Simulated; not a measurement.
Two structures of CH₆GaNO, closed shell, reached by relaxing down either side of one saddle point (PBE0-D4/def2-TZVP). Energies are electronic, without zero-point energy. Basis: def2-TZVPP and def2-QZVPP; cores frozen in the correlated methods. Filled d shells of the heavier atoms are correlated. The def2 sets are not built for correlating such inner shells, so the correlated values are less sure here. Extrapolation: Hartree–Fock as exp(−7.88 √X), correlation as X^−2.97. First:

```xyz
10
angstrom
Ga -0.4969 0.2843 1.4439
N 0.4351 -0.6935 0.2311
C 0.5703 -0.4650 -1.1867
O -1.3808 1.7230 0.8519
H -1.3012 1.8850 -0.0896
H -0.5650 -0.0593 2.9506
H 0.9375 -1.5051 0.5527
H 1.6112 -0.2917 -1.4870
H 0.1850 -1.3000 -1.7849
H 0.0046 0.4223 -1.4820
```

Second:

```
atom    x (Å)    y (Å)    z (Å)
 Ga1  -1.1152   0.4169   1.4884
  N2   0.5616   0.2006   0.1232
  C3   0.3574  -0.5576  -1.1134
  O4  -1.3063   2.0635   1.2773
  H5   0.5658   1.2059  -0.0489
  H6  -1.3751  -1.0145   2.0065
  H7   1.4450  -0.0449   0.5571
  H8   1.1705  -0.4206  -1.8306
  H9   0.2688  -1.6191  -0.8803
 H10  -0.5726  -0.2302  -1.5793
```

**Question.** Which bonds change from the first to the second?

**Answer.** CH₆GaNO ([CH3][NH][GaH][OH]) → CH₅N ([CH3][NH2]) + GaHO ([O][GaH]) (still joined by a long Ga–N bond); bonds formed: N2–H5; bonds broken: O4–H5; bonds weakened to dative contacts: Ga1–N2.

**Question.** Give the saddle point's structure and its height above each. (To be estimated.)

**Answer.** By the calculation: 188.6 kJ/mol above the first and 42.8 kJ/mol above the second (CCSD(T) at an estimated basis limit (MP2 extrapolated from triple and quadruple zeta, plus CCSD(T) − MP2 in triple zeta)).
```xyz
10
angstrom
Ga -1.0040 0.2846 1.4756
N 0.5216 0.1016 0.1503
C 0.3890 -0.5488 -1.1465
O -0.8621 1.9175 0.9450
H 0.1017 1.2566 0.2516
H -1.6278 -0.8528 2.2996
H 1.4563 -0.0173 0.5235
H 1.1508 -0.2009 -1.8503
H 0.4608 -1.6382 -1.0759
H -0.5863 -0.3023 -1.5727
```

T1 diagnostic: at most 0.023.

Labels in which every atom is bracketed show which atoms are joined, not bond orders.

For scale, one of the runs: CCSD(T)/def2-TZVPP, 225 basis functions, launched by `dft run in.yaml --threads 4 --pin off --events-out ev --progress --plain --max-ram 9574MiB`. Hardware: 4 CPU threads of an Intel Xeon, shared host. Wall time 3.9 min; peak host memory 3.8 GiB.
